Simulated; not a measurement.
Gas-phase electronic energies from the program, PBE0-D4/def2-TZVP geometries. CCSD(T)/CBS is the MP2 limit (def2-TZVPP, def2-QZVPP) plus CCSD(T) − MP2 in def2-TZVPP, frozen cores. DFT in def2-TZVPP. B3LYP here is the variant with VWN-RPA as its local correlation; programs differ in this. One conformer a species, not always the lowest.

`O[SiH](O)C[SiH2]Cl` + `F[SiH2]NC[SiH3]` → `[SiH3]CN[SiH2]Cl` + `O[SiH](O)C[SiH2]F`  (redistribution)

`O[SiH](O)C[SiH2]Cl`:

Z-matrix (Å, degrees):
```
Si
O 1 1.637
C 1 1.862 2 112.1
O 1 1.645 2 113.4 3 117.1
H 1 1.482 2 104.2 3 -122.1
H 2 0.962 1 116.0 3 -48.7
Si 3 1.856 1 115.5 2 71.2
H 3 1.097 1 108.7 2 -168.8
H 3 1.095 1 108.9 2 -52.1
H 4 0.958 1 117.9 2 57.9
Cl 7 2.079 3 109.5 1 -50.6
H 7 1.483 3 112.1 1 -167.5
H 7 1.479 3 112.3 1 68.1
```

`F[SiH2]NC[SiH3]`:

Z-matrix (Å, degrees):
```
Si
N 1 1.696
F 1 1.605 2 114.7
H 1 1.480 2 107.2 3 118.0
H 1 1.480 2 109.2 3 -117.8
C 2 1.453 1 128.2 3 72.8
H 2 1.009 1 116.6 3 -88.2
Si 6 1.891 2 116.9 1 27.4
H 6 1.098 2 109.8 1 146.9
H 6 1.100 2 112.0 1 -95.7
H 8 1.486 6 111.7 2 -63.2
H 8 1.485 6 111.6 2 59.4
H 8 1.487 6 105.9 2 178.3
```

`[SiH3]CN[SiH2]Cl`:

```xyz
13

Si    1.042   -1.560    1.136
C     0.265    0.108    0.721
N    -0.584    0.011   -0.459
Si   -0.848    1.303   -1.533
Cl   -1.939    2.872   -0.732
H     1.973   -1.978    0.056
H     1.776   -1.488    2.429
H    -0.043   -2.574    1.250
H     1.076    0.815    0.515
H    -0.268    0.509    1.594
H    -1.296   -0.700   -0.391
H     0.461    1.889   -1.898
H    -1.616    0.792   -2.689
```

`O[SiH](O)C[SiH2]F`:

Cartesian coordinates in Å:
```
O 1.449 1.546 -0.355
Si 0.620 0.803 0.848
O 1.358 -0.561 1.397
C -1.043 0.203 0.263
Si -0.935 -1.068 -1.082
F 0.244 -0.617 -2.094
H 1.482 1.076 -1.193
H 0.531 1.827 1.915
H 2.249 -0.481 1.738
H -1.622 1.062 -0.089
H -1.581 -0.236 1.111
H -2.172 -1.145 -1.898
H -0.580 -2.407 -0.562
```

Is it downhill or uphill in electronic energy at CCSD(T)/CBS, and by how much? (An estimate is asked.)

The calculation gave: Nearly level: ΔE = +0.02 eV.

What do these levels give: PBE-D4, B3LYP-D4, ωB97X-V, ωB97M-V, B2PLYP, PBE0, B3LYP, HF/def2-TZVPP, MP2/def2-TZVPP, SCS-MP2/def2-TZVPP, HF/def2-QZVPP, MP2/def2-QZVPP? (An estimate is asked.)

The calculation gave: PBE-D4 0.03, B3LYP-D4 0.01, ωB97X-V 0.01, ωB97M-V 0.02, B2PLYP -0.02, PBE0 0.00, B3LYP -0.04, HF/def2-TZVPP -0.07, MP2/def2-TZVPP 0.01, SCS-MP2/def2-TZVPP -0.01, HF/def2-QZVPP -0.07, MP2/def2-QZVPP 0.01 eV.

Largest T1 diagnostic among the species: 0.011.

In def2-TZVPP, CCSD(T) changes the Hartree–Fock value by +0.08 eV (the triples alone add +0.01 eV) and MP2 changes it by +0.08 eV. The D4 term adds +0.06 eV with B3LYP and +0.03 eV with PBE0; it sums over pairs of atoms, weighted by their polarisabilities, and B3LYP, whose exchange is more repulsive, gets the larger term.

Wall-clock times of runs on species here (13 atoms): PBE-D4/def2-TZVPP single point (4 runs), 1.6 to 14 s each on 2 to 4 threads, plus one NVIDIA H100 GPU for 2 of the runs; PBE0-D4/def2-TZVPP single point (4 runs), 2.2 to 16 s each on 2 to 4 threads, plus one NVIDIA H100 GPU for 2 of the runs; wB97X-V/def2-TZVPP single point (4 runs), 2.8 to 18 s each on 2 to 4 threads, plus one NVIDIA H100 GPU for 2 of the runs; wB97M-V/def2-TZVPP single point (4 runs), 3.9 to 20 s each on 2 to 4 threads, plus one NVIDIA H100 GPU for 2 of the runs; PBE0-D4/def2-TZVP relaxation (4 runs), 19 to 57 s each on 2 to 4 threads, plus one NVIDIA H100 GPU for 2 of the runs; CCSD(T)/def2-TZVPP single point (4 runs), 6 s to 5.9 min each on 2 to 4 threads, plus one NVIDIA H100 GPU for 2 of the runs. They ran on various AMD EPYC, Arm Neoverse and Intel Xeon processors. The hosts and some GPUs were shared with other jobs. The program was a development build.
